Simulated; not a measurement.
# Nudged elastic band run: ClH7W

input.yaml

```yaml
crystal:
  periodic: [false, false, false]
  atoms:
    - { symbol: W, position_ang: [-0.585541, -0.595783, 0.32588] }
    - { symbol: H, position_ang: [0.054536, 0.053155, 1.753201] }
    - { symbol: H, position_ang: [1.003344, -0.20433, 0.174694] }
    - { symbol: H, position_ang: [-0.213958, 0.997623, 0.171242] }
    - { symbol: H, position_ang: [-1.717766, 0.314123, -0.532922] }
    - { symbol: H, position_ang: [0.338742, -1.718175, -0.530502] }
    - { symbol: H, position_ang: [-0.032272, -0.039472, -1.115389] }
    - { symbol: Cl, position_ang: [2.251131, 2.340597, 1.680431] }
    - { symbol: H, position_ang: [1.382883, 1.436861, 1.347465] }
basis:
  gaussian: { orbitals: def2-SVP }
hamiltonian:
  xc: pbe0
  dispersion: d4
neb:
  order_check: false
  images: 5
  f_tol: 0.03
  max_iterations: 60
  final_atoms:
    - { symbol: W, position_ang: [0.60483303, 0.62683608, 0.29708311] }
    - { symbol: H, position_ang: [-0.5834851, -0.58802155, 0.88176351] }
    - { symbol: H, position_ang: [1.45533772, -0.5433718, 1.15905813] }
    - { symbol: H, position_ang: [-0.58560116, 1.44076643, 1.16575178] }
    - { symbol: H, position_ang: [-1.00320567, 0.43982018, -0.18478825] }
    - { symbol: H, position_ang: [0.46697021, -0.98486535, -0.18224723] }
    - { symbol: H, position_ang: [0.17170991, 0.18285321, -1.25071503] }
    - { symbol: Cl, position_ang: [2.15551743, 2.21874174, -0.2632248] }
    - { symbol: H, position_ang: [-0.20097736, -0.20815994, 1.65141879] }
  initial_path:
    images:
      - { positions_ang: [[-0.585541, -0.595783, 0.32588], [0.054536, 0.053155, 1.753201], [1.003344, -0.20433, 0.174694], [-0.213958, 0.997623, 0.171242], [-1.717766, 0.314123, -0.532922], [0.338742, -1.718175, -0.530502], [-0.032272, -0.039472, -1.115389], [2.251131, 2.340597, 1.680431], [1.382883, 1.436861, 1.347465]] }
      - { positions_ang: [[-0.38900966, -0.39647883, 0.21568883], [0.03121806, 0.03103379, 1.8571867], [1.24355365, -0.13431545, 0.12030004], [-0.14252231, 1.23910819, 0.11683364], [-1.71713297, 0.20893046, -0.36224771], [0.22841366, -1.71805651, -0.35946931], [-0.01477077, -0.02135658, -1.3184494], [2.08736286, 2.17408925, 1.41152424], [1.15398649, 1.20164467, 1.59273297]] }
      - { positions_ang: [[-0.19247832, -0.19717465, 0.10549766], [0.00790013, 0.00891258, 1.96117239], [1.48376329, -0.0643009, 0.06590608], [-0.07108662, 1.48059338, 0.06242529], [-1.71649993, 0.10373793, -0.19157342], [0.11808531, -1.71793802, -0.18843662], [0.00273045, -0.00324116, -1.52150979], [1.92359471, 2.00758151, 1.14261747], [0.92508997, 0.96642834, 1.83800094]] }
      - { positions_ang: [[0.00405302, 0.00212952, -0.0046935], [-0.01541781, -0.01320863, 2.06515809], [1.72397294, 0.00571365, 0.01151212], [0.00034907, 1.72207857, 0.00801693], [-1.7158669, -0.00145461, -0.02089913], [0.00775697, -1.71781953, -0.01740394], [0.02023168, 0.01487426, -1.72457019], [1.75982657, 1.84107376, 0.87371071], [0.69619346, 0.73121202, 2.08326891]] }
      - { positions_ang: [[0.20431302, 0.21036504, 0.0958987], [-0.20477357, -0.20481294, 1.67069323], [1.63442787, -0.17731484, 0.39402746], [-0.19496768, 1.62830785, 0.39392854], [-1.47831316, 0.14563698, -0.07552884], [0.16082805, -1.47350147, -0.0723517], [0.07072442, 0.07086724, -1.56661847], [1.89172352, 1.96696309, 0.49473221], [0.39713652, 0.41808803, 1.93931887]] }
      - { positions_ang: [[0.40457303, 0.41860056, 0.1964909], [-0.39412934, -0.39641725, 1.27622837], [1.54488279, -0.36034332, 0.7765428], [-0.39028442, 1.53453714, 0.77984016], [-1.24075942, 0.29272858, -0.13015854], [0.31389913, -1.22918341, -0.12729946], [0.12121717, 0.12686023, -1.40866675], [2.02362048, 2.09285242, 0.1157537], [0.09807958, 0.10496405, 1.79536883]] }
      - { positions_ang: [[0.60483303, 0.62683608, 0.29708311], [-0.5834851, -0.58802155, 0.88176351], [1.45533772, -0.5433718, 1.15905813], [-0.58560116, 1.44076643, 1.16575178], [-1.00320567, 0.43982018, -0.18478825], [0.46697021, -0.98486535, -0.18224723], [0.17170991, 0.18285321, -1.25071503], [2.15551743, 2.21874174, -0.2632248], [-0.20097736, -0.20815994, 1.65141879]] }
```

Run as:

```bash
$ dft run input.yaml --threads 1 --pin off --max-ram 2048MiB --backend cpu --events-out ev --progress --plain --runs-dir out
```

Output, in part (warnings, iteration lines):

```
NEB end point (image 0): max|allowed force component| = 2.682e-2 eV/Å (the criterion of neb.relax_end_points is 1.000e-2)
NEB end point (image 6): max|allowed force component| = 2.331e-2 eV/Å (the criterion of neb.relax_end_points is 1.000e-2)
NEB iter   1: max|band force component| = 1.376e1 eV/Å  barrier→ = 5.8092 eV  barrier← = 8.5177 eV  Δτ_max = 0.2000 Å  (396 SCF iters)
NEB iter   2: max|band force component| = 4.560e0 eV/Å  barrier→ = 3.3778 eV  barrier← = 6.0862 eV  Δτ_max = 0.1933 Å  (206 SCF iters)
NEB iter   3: max|band force component| = 3.425e0 eV/Å  barrier→ = 2.0726 eV  barrier← = 4.7810 eV  Δτ_max = 0.2000 Å  (185 SCF iters)
NEB iter   4: max|band force component| = 2.168e0 eV/Å  barrier→ = 0.8643 eV  barrier← = 3.5728 eV  Δτ_max = 0.1997 Å  (185 SCF iters)
NEB iter   5: max|band force component| = 1.642e0 eV/Å  barrier→ = 0.7749 eV  barrier← = 3.4834 eV  Δτ_max = 0.2000 Å  (180 SCF iters)
NEB iter   6: max|band force component| = 2.232e0 eV/Å  barrier→ = 1.1587 eV  barrier← = 3.8672 eV  Δτ_max = 0.1027 Å  (184 SCF iters)
NEB iter   7: max|band force component| = 1.290e0 eV/Å  barrier→ = 1.1347 eV  barrier← = 3.8432 eV  Δτ_max = 0.1000 Å  (164 SCF iters)
NEB iter   8: max|band force component| = 8.774e-1 eV/Å  barrier→ = 1.1345 eV  barrier← = 3.8430 eV  Δτ_max = 0.0997 Å  (175 SCF iters)
NEB iter   9: max|band force component| = 6.082e-1 eV/Å  barrier→ = 1.1166 eV  barrier← = 3.8251 eV  Δτ_max = 0.1025 Å  (172 SCF iters)
NEB iter  10: max|band force component| = 6.737e-1 eV/Å  barrier→ = 1.0792 eV  barrier← = 3.7876 eV  Δτ_max = 0.0504 Å  (168 SCF iters)
NEB iter  11: max|band force component| = 6.433e-1 eV/Å  barrier→ = 1.0409 eV  barrier← = 3.7494 eV  Δτ_max = 0.0504 Å  (165 SCF iters)
NEB iter  12: max|band force component| = 5.762e-1 eV/Å  barrier→ = 0.9974 eV  barrier← = 3.7059 eV  Δτ_max = 0.0505 Å  (162 SCF iters)
NEB iter  13: max|band force component| = 5.021e-1 eV/Å  barrier→ = 0.9397 eV  barrier← = 3.6482 eV  Δτ_max = 0.0505 Å  (164 SCF iters)
NEB iter  14: max|band force component| = 4.639e-1 eV/Å  barrier→ = 0.8686 eV  barrier← = 3.5771 eV  CI = image 1  Δτ_max = 0.0507 Å  (168 SCF iters)
NEB iter  15: max|band force component| = 4.494e-1 eV/Å  barrier→ = 0.9623 eV  barrier← = 3.6707 eV  CI = image 1  Δτ_max = 0.0510 Å  (165 SCF iters)
NEB iter  16: max|band force component| = 4.130e-1 eV/Å  barrier→ = 1.0138 eV  barrier← = 3.7222 eV  CI = image 1  Δτ_max = 0.1009 Å  (167 SCF iters)
NEB iter  17: max|band force component| = 3.900e-1 eV/Å  barrier→ = 1.0412 eV  barrier← = 3.7497 eV  CI = image 1  Δτ_max = 0.0999 Å  (163 SCF iters)
NEB iter  18: max|band force component| = 6.631e-1 eV/Å  barrier→ = 1.0467 eV  barrier← = 3.7551 eV  CI = image 1  Δτ_max = 0.0498 Å  (168 SCF iters)
NEB iter  19: max|band force component| = 4.192e-1 eV/Å  barrier→ = 1.0424 eV  barrier← = 3.7509 eV  CI = image 1  Δτ_max = 0.0497 Å  (171 SCF iters)
NEB iter  20: max|band force component| = 3.916e-1 eV/Å  barrier→ = 1.0386 eV  barrier← = 3.7471 eV  CI = image 1  Δτ_max = 0.0500 Å  (168 SCF iters)
NEB iter  21: max|band force component| = 3.561e-1 eV/Å  barrier→ = 1.0340 eV  barrier← = 3.7425 eV  CI = image 1  Δτ_max = 0.0497 Å  (167 SCF iters)
NEB iter  22: max|band force component| = 2.927e-1 eV/Å  barrier→ = 1.0292 eV  barrier← = 3.7377 eV  CI = image 1  Δτ_max = 0.0498 Å  (165 SCF iters)
NEB iter  23: max|band force component| = 2.888e-1 eV/Å  barrier→ = 1.0275 eV  barrier← = 3.7360 eV  CI = image 1  Δτ_max = 0.0994 Å  (166 SCF iters)
NEB iter  24: max|band force component| = 1.967e-1 eV/Å  barrier→ = 1.0268 eV  barrier← = 3.7353 eV  CI = image 1  Δτ_max = 0.2000 Å  (167 SCF iters)
NEB iter  25: max|band force component| = 3.303e-1 eV/Å  barrier→ = 1.0252 eV  barrier← = 3.7337 eV  CI = image 1  Δτ_max = 0.1999 Å  (167 SCF iters)
NEB iter  26: max|band force component| = 2.200e-1 eV/Å  barrier→ = 1.0236 eV  barrier← = 3.7321 eV  CI = image 1  Δτ_max = 0.2000 Å  (165 SCF iters)
NEB iter  27: max|band force component| = 3.852e-1 eV/Å  barrier→ = 1.0226 eV  barrier← = 3.7310 eV  CI = image 1  Δτ_max = 0.0865 Å  (170 SCF iters)
NEB iter  28: max|band force component| = 4.962e-1 eV/Å  barrier→ = 1.0225 eV  barrier← = 3.7309 eV  CI = image 1  Δτ_max = 0.0777 Å  (168 SCF iters)
NEB iter  29: max|band force component| = 5.489e-1 eV/Å  barrier→ = 1.0202 eV  barrier← = 3.7287 eV  CI = image 1  Δτ_max = 0.0395 Å  (165 SCF iters)
NEB iter  30: max|band force component| = 4.996e-1 eV/Å  barrier→ = 1.0183 eV  barrier← = 3.7268 eV  CI = image 1  Δτ_max = 0.0397 Å  (160 SCF iters)
NEB iter  31: max|band force component| = 5.050e-1 eV/Å  barrier→ = 1.0161 eV  barrier← = 3.7245 eV  CI = image 1  Δτ_max = 0.0767 Å  (167 SCF iters)
NEB iter  32: max|band force component| = 4.125e-1 eV/Å  barrier→ = 1.0174 eV  barrier← = 3.7259 eV  CI = image 1  Δτ_max = 0.0789 Å  (164 SCF iters)
NEB iter  33: max|band force component| = 3.530e-1 eV/Å  barrier→ = 1.0085 eV  barrier← = 3.7169 eV  CI = image 1  Δτ_max = 0.0792 Å  (165 SCF iters)
NEB iter  34: max|band force component| = 1.890e-1 eV/Å  barrier→ = 0.9986 eV  barrier← = 3.7071 eV  CI = image 1  Δτ_max = 0.1598 Å  (164 SCF iters)
NEB iter  35: max|band force component| = 5.212e-1 eV/Å  barrier→ = 0.9606 eV  barrier← = 3.6691 eV  CI = image 1  Δτ_max = 0.0792 Å  (169 SCF iters)
NEB iter  36: max|band force component| = 5.481e-1 eV/Å  barrier→ = 0.9240 eV  barrier← = 3.6324 eV  CI = image 1  Δτ_max = 0.0792 Å  (165 SCF iters)
NEB iter  37: max|band force component| = 5.361e-1 eV/Å  barrier→ = 0.8863 eV  barrier← = 3.5947 eV  CI = image 1  Δτ_max = 0.1624 Å  (164 SCF iters)
NEB iter  38: max|band force component| = 5.051e-1 eV/Å  barrier→ = 0.7961 eV  barrier← = 3.5046 eV  CI = image 1  Δτ_max = 0.0793 Å  (166 SCF iters)
NEB iter  39: max|band force component| = 5.035e-1 eV/Å  barrier→ = 0.7134 eV  barrier← = 3.4219 eV  CI = image 1  Δτ_max = 0.1603 Å  (164 SCF iters)
NEB iter  40: max|band force component| = 8.292e-1 eV/Å  barrier→ = 0.4993 eV  barrier← = 3.2078 eV  CI = image 1  Δτ_max = 0.0797 Å  (167 SCF iters)
NEB iter  41: max|band force component| = 5.659e-1 eV/Å  barrier→ = 0.3765 eV  barrier← = 3.0849 eV  CI = image 1  Δτ_max = 0.1618 Å  (163 SCF iters)
NEB iter  42: max|band force component| = 6.318e-1 eV/Å  barrier→ = 0.0989 eV  barrier← = 2.8073 eV  CI = image 1  Δτ_max = 0.0803 Å  (165 SCF iters)
NEB iter  43: max|band force component| = 5.221e-1 eV/Å  barrier→ = -0.0503 eV  barrier← = 2.6582 eV  CI = image 1  Δτ_max = 0.1581 Å  (161 SCF iters)
NEB iter  44: max|band force component| = 7.507e-1 eV/Å  barrier→ = -0.2186 eV  barrier← = 2.4899 eV  CI = image 1  Δτ_max = 0.0797 Å  (160 SCF iters)
NEB iter  45: max|band force component| = 8.910e-1 eV/Å  barrier→ = -0.1668 eV  barrier← = 2.5416 eV  CI = image 1  Δτ_max = 0.1558 Å  (165 SCF iters)
NEB iter  46: max|band force component| = 1.391e0 eV/Å  barrier→ = -0.1225 eV  barrier← = 2.5859 eV  CI = image 1  Δτ_max = 0.1523 Å  (165 SCF iters)
NEB iter  47: max|band force component| = 1.680e0 eV/Å  barrier→ = -0.0894 eV  barrier← = 2.6190 eV  CI = image 1  Δτ_max = 0.2000 Å  (164 SCF iters)
NEB iter  48: max|band force component| = 1.834e0 eV/Å  barrier→ = -0.0590 eV  barrier← = 2.6495 eV  CI = image 1  Δτ_max = 0.2000 Å  (162 SCF iters)
NEB iter  49: max|band force component| = 1.813e0 eV/Å  barrier→ = -0.0640 eV  barrier← = 2.6445 eV  CI = image 1  Δτ_max = 0.1969 Å  (161 SCF iters)
NEB iter  50: max|band force component| = 1.603e0 eV/Å  barrier→ = -0.0915 eV  barrier← = 2.6170 eV  CI = image 1  Δτ_max = 0.1973 Å  (160 SCF iters)
NEB iter  51: max|band force component| = 1.217e0 eV/Å  barrier→ = -0.1066 eV  barrier← = 2.6019 eV  CI = image 1  Δτ_max = 0.2000 Å  (160 SCF iters)
NEB iter  52: max|band force component| = 8.014e-1 eV/Å  barrier→ = -0.1187 eV  barrier← = 2.5898 eV  CI = image 1  Δτ_max = 0.2000 Å  (159 SCF iters)
NEB iter  53: max|band force component| = 7.158e-1 eV/Å  barrier→ = 0.0461 eV  barrier← = 2.7546 eV  CI = image 1  Δτ_max = 0.1945 Å  (159 SCF iters)
NEB iter  54: max|band force component| = 3.617e-1 eV/Å  barrier→ = -0.1286 eV  barrier← = 2.5799 eV  CI = image 1  Δτ_max = 0.2000 Å  (155 SCF iters)
NEB iter  55: max|band force component| = 6.019e-1 eV/Å  barrier→ = 0.0532 eV  barrier← = 2.7617 eV  CI = image 1  Δτ_max = 0.0999 Å  (160 SCF iters)
NEB iter  56: max|band force component| = 5.575e-1 eV/Å  barrier→ = 0.0915 eV  barrier← = 2.8000 eV  CI = image 1  Δτ_max = 0.2000 Å  (161 SCF iters)
NEB iter  57: max|band force component| = 4.217e-1 eV/Å  barrier→ = 0.1296 eV  barrier← = 2.8381 eV  CI = image 1  Δτ_max = 0.1974 Å  (160 SCF iters)
NEB iter  58: max|band force component| = 7.317e-1 eV/Å  barrier→ = 0.0804 eV  barrier← = 2.7889 eV  CI = image 1  Δτ_max = 0.1988 Å  (163 SCF iters)
NEB iter  59: max|band force component| = 1.399e-1 eV/Å  barrier→ = 0.1342 eV  barrier← = 2.8427 eV  CI = image 1  Δτ_max = 0.1994 Å  (160 SCF iters)
NEB iter  60: max|band force component| = 1.011e0 eV/Å  barrier→ = 0.0886 eV  barrier← = 2.7971 eV  CI = image 1  Δτ_max = 0.0987 Å  (160 SCF iters)
Error: NEB band did not converge after 60 iterations: max|band force component| = 1.01e0 eV/Å (threshold 3.0e-2); raise `neb.max_iterations` in a new run, which can start from the last band evaluated (`neb.initial_path`, with `crystal.atoms` and `neb.final_atoms` set to its first and last images), …
```

The run ended unconverged. The band didn't meet its force threshold, so its energies are provisional: the largest band force was still 1.01 eV/Å, and over the last iterations the top moved between 0.08 and 0.13 eV. Neighbouring images lie up to 2.9 Å apart, so the band is torn or far too coarse. The orbitals stay closed-shell, which can raise the energy where a bond breaks towards radicals; this wasn't checked here.

Final band (atoms are numbered from 1 in the order of the input):

```tsv
image	path coordinate (Å)	energy (kJ/mol)	Cl8–H9 (Å)	W1–Cl8 (Å)	W1–H9 (Å)
0	0.00	0.0	1.30	4.30	3.01
1	1.15	8.5	1.34	4.35	3.10
2	4.02	-107.5	2.18	2.41	2.07
3	6.89	-195.2	3.59	2.24	3.93
4	9.77	-166.4	3.33	2.27	3.98
5	12.64	-187.3	2.93	2.31	1.99
6	15.51	-261.3	3.89	2.29	1.78
```

Run time: 15 min on 1 thread of Intel(R) Xeon(R) Platinum 8488C (Sapphire Rapids), on a shared host, peak memory 0.19 GiB.
